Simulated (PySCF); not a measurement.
Caution: the restricted solution is unstable towards spin-unrestricted or complex orbitals, so a lower solution exists.

## C$_{3}$H$_{4}$Si (charge 0, multiplicity 1)

Calculation: B3LYP-D3(BJ)/def2-TZVP (PySCF). The structure is the four-membered ring silacyclobutadiene, C1=C[SiH]=C1.

```json
{
 "HOMO": "-4.82 eV",
 "dipole_moment": "0.193 e·Å",
 "LUMO": "-2.30 eV",
 "HOMO–LUMO gap": "2.52 eV",
 "total_energy": "-406.1504 Ha",
 "cost": "very roughly 30 core-seconds"
}
```

```xyz
8

C      0.4381    -0.7690     0.3172
C      1.1459     0.3261    -0.0055
Si    -0.5660     1.0363    -0.4251
C     -1.0560    -0.5122     0.0806
H      0.8319    -1.7110     0.6919
H      2.2029     0.5163     0.0290
H     -1.1312     2.3100    -0.9348
H     -1.8655    -1.1965     0.2466
```
Charge 0, spin multiplicity 1.
